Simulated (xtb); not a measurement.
H3Si, charge +1, singlet, at a GFN2-xTB geometry (a state made from the parent by changing its charge); GFN1-xTB in xtb.

xtb was given this input:
```
$ xtb mol.xyz --gfn 1 --chrg 1 --etemp 5000 --json

# file mol.xyz
4

Si     0.00000000    -0.00000000    -0.00000000
H     -0.00225122     1.46487536    -0.01035909
H      1.26905148    -0.73079251    -0.03772063
H     -1.26680026    -0.73408285     0.04807972
```

What the program printed (banner, timings and long lists left out):

```
   ID    Z sym.   atoms
    1   14 Si     1
    2    1 H      2-4

           -------------------------------------------------
          |                Calculation Setup                |
           -------------------------------------------------

           -------------------------------------------------
          |                 G F N 1 - x T B                 |
           -------------------------------------------------

          ...................................................
          :                      SETUP                      :
          :.................................................:
          :  # basis functions                  16          :
          :  # atomic orbitals                  15          :
          :  # shells                            9          :
          :  # electrons                         6          :
          :  # halogen bonds                     0          :
          :  max. iterations                   250          :
          :  Hamiltonian                  GFN1-xTB          :
          :  restarted?                      false          :
          :  GBSA solvation                  false          :
          :  PC potential                    false          :
          :  electronic temp.         5000.0000000     K    :
          :  accuracy                    1.0000000          :
          :  -> integral cutoff          0.2500000E+02      :
          :  -> integral neglect         0.1000000E-07      :
          :  -> SCF convergence          0.1000000E-05 Eh   :
          :  -> wf. convergence          0.2000000E-04 e    :
          :  Broyden damping             0.4000000          :
          :  net charge                          1          :
          :  unpaired electrons                  0          :
          ...................................................

 iter      E             dE          RMSdq      gap      omega  full diag
   1     -2.8901469 -0.289015E+01  0.563E+00    6.18       0.0  T
   2     -2.9551821 -0.650353E-01  0.189E+00    5.21       1.0  T
   3     -2.9562140 -0.103189E-02  0.527E-01    4.92       1.0  T
   4     -2.9563394 -0.125371E-03  0.148E-01    4.96       1.0  T
   5     -2.9563212  0.182231E-04  0.118E-01    4.89       1.0  T
   6     -2.9563677 -0.464931E-04  0.213E-02    4.94       2.4  T
   7     -2.9563692 -0.150008E-05  0.298E-04    4.93     167.7  T
   8     -2.9563692 -0.314857E-09  0.679E-06    4.93    7366.4  T
   9     -2.9563692 -0.857092E-13  0.254E-06    4.93   19716.9  T

   *** convergence criteria satisfied after 9 iterations ***

         :::::::::::::::::::::::::::::::::::::::::::::::::::::
         ::                     SUMMARY                     ::
         :::::::::::::::::::::::::::::::::::::::::::::::::::::
         :: total energy              -2.930883962106 Eh    ::
         :: gradient norm              0.000796832069 Eh/a0 ::
         :: HOMO-LUMO gap              4.933082366356 eV    ::
         ::.................................................::
         :: SCC energy                -2.956369181643 Eh    ::
         :: -> electrostatic           0.126556464922 Eh    ::
         :: repulsion energy           0.026008132108 Eh    ::
         :: dispersion energy         -0.000522912571 Eh    ::
         :: halogen bond corr.         0.000000000000 Eh    ::
         :: add. restraining           0.000000000000 Eh    ::
         :: total charge               1.000000000059 e     ::
         :::::::::::::::::::::::::::::::::::::::::::::::::::::

           -------------------------------------------------
          |                Property Printout                |
           -------------------------------------------------

    * Orbital Energies and Occupations

         #    Occupation            Energy/Eh            Energy/eV
      -------------------------------------------------------------
         1        2.0000           -0.9303387             -25.3158
         2        1.9945           -0.7323920             -19.9294
         3        1.9945           -0.7323920             -19.9294 (HOMO)
         4        0.0078           -0.5511046             -14.9963 (LUMO)
         5        0.0029           -0.5352289             -14.5643
         6        0.0001           -0.4881782             -13.2840
         7        0.0001           -0.4881782             -13.2840
         8        0.0000           -0.4511696             -12.2769
         9        0.0000           -0.4511696             -12.2769
        10                         -0.3049887              -8.2992
        11                         -0.3049887              -8.2992
        12                         -0.2703615              -7.3569
        13                          0.4546998              12.3730
        14                          0.9366040              25.4863
        15                          0.9366040              25.4863
      -------------------------------------------------------------
                  HL-Gap            0.1812874 Eh            4.9331 eV
             Fermi-level           -0.6389672 Eh          -17.3872 eV

  Mulliken/CM5 charges         n(s)   n(p)   n(d)
     1Si    0.73931  0.48858   1.575  1.353  0.333
     2H     0.08690  0.17047   0.913  0.000  0.000
     3H     0.08690  0.17047   0.913  0.000  0.000
     4H     0.08690  0.17047   0.913  0.000  0.000

Wiberg/Mayer (AO) data.
largest (>0.10) Wiberg bond orders for each atom

 ---------------------------------------------------------------------------
     #   Z sym  total        # sym  WBO       # sym  WBO       # sym  WBO
 ---------------------------------------------------------------------------
     1  14 Si   2.610 --     4 H    0.870     3 H    0.870     2 H    0.870
     2   1 H    0.982 --     1 Si   0.870
     3   1 H    0.982 --     1 Si   0.870
     4   1 H    0.982 --     1 Si   0.870
 ---------------------------------------------------------------------------

Topologies differ in total number of bonds
Writing topology from bond orders to xtbtopo.mol

 dipole moment from electron density (au)
     X       Y       Z
  -0.0000  -0.0000   0.0000  total (Debye):    0.000

           -------------------------------------------------
          | TOTAL ENERGY               -2.930883962106 Eh   |
          | GRADIENT NORM               0.000796832069 Eh/α |
          | HOMO-LUMO GAP               4.933082366356 eV   |
           -------------------------------------------------

normal termination of xtb
```
